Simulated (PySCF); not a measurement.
# GeH3O3F

GeH3O3F is a small molecule, neutral, singlet. The structure, one conformer, was relaxed in the gas phase by PBE0-D3(BJ)/def2-SVP. No frequency run checks that it is a minimum.

SMILES: [OH][Ge]([OH])([OH])[F]

Coordinates in Å:
```
O1     -0.280    1.655   -0.290
Ge2    -0.073   -0.030    0.109
O3      1.375   -0.659   -0.630
O4     -1.467   -0.950   -0.388
F5      0.086   -0.173    1.828
H6     -1.069    2.043    0.106
H7      2.170   -0.177   -0.374
H8     -1.409   -1.883   -0.154
```

Shieldings: GIAO PBE0/pcSseg-2. Shifts are against computed references at the same level: H TMS (σ 31.24 ppm). Core levels by delta-SCF with SCAN, pcX-2 on the ionised atom and pcseg-1 elsewhere, spin-free X2C; from the vacuum level, for chosen atoms.

Task: Give the NMR and core-level values of the distinct atoms.

Result: 
```csv
atoms,bonded to,σ (ppm),δ (ppm),core level (eV)
O1 O3 O4,1 Ge + 1 H,291.5,-,1s 539.20
Ge2,1 F + 3 O,1373.5,-,-
F5,1 Ge,328.3,-,1s 691.82
H6 H7 H8,1 O,29.63,1.61,-
```

Values are those of this one static structure; atoms that internal rotation interchanges would show their mean in an NMR spectrum.

Task: By CAM-B3LYP/def2-SVPD (TDDFT singlets, Tamm-Dancoff triplets, ionisation by delta-SCF), where does absorption start, and what does vertical ionisation take?

Result: The lowest singlet lies at 7.64 eV (f 0.017), the strongest of the first 6 at 8.72 eV (f 0.118), the lowest triplet at 7.15 eV; vertical ionisation takes 12.61 eV.

Shieldings and excitations lack spin-orbit coupling, which matters at and next to atoms heavier than Zn.

Timing: 3 timed runs behind this (inputs of 8 atoms) needed 8.5 s to 1.8 min of wall time each, on one thread of Arm Neoverse V2. Among them: PBE0/pcSseg-2 NMR shielding, 33 s; TDDFT CAM-B3LYP/def2-SVPD, 1.8 min. The times give a sense of scale, and aren't a controlled comparison. The hosts were shared with other jobs, which can slow a run.
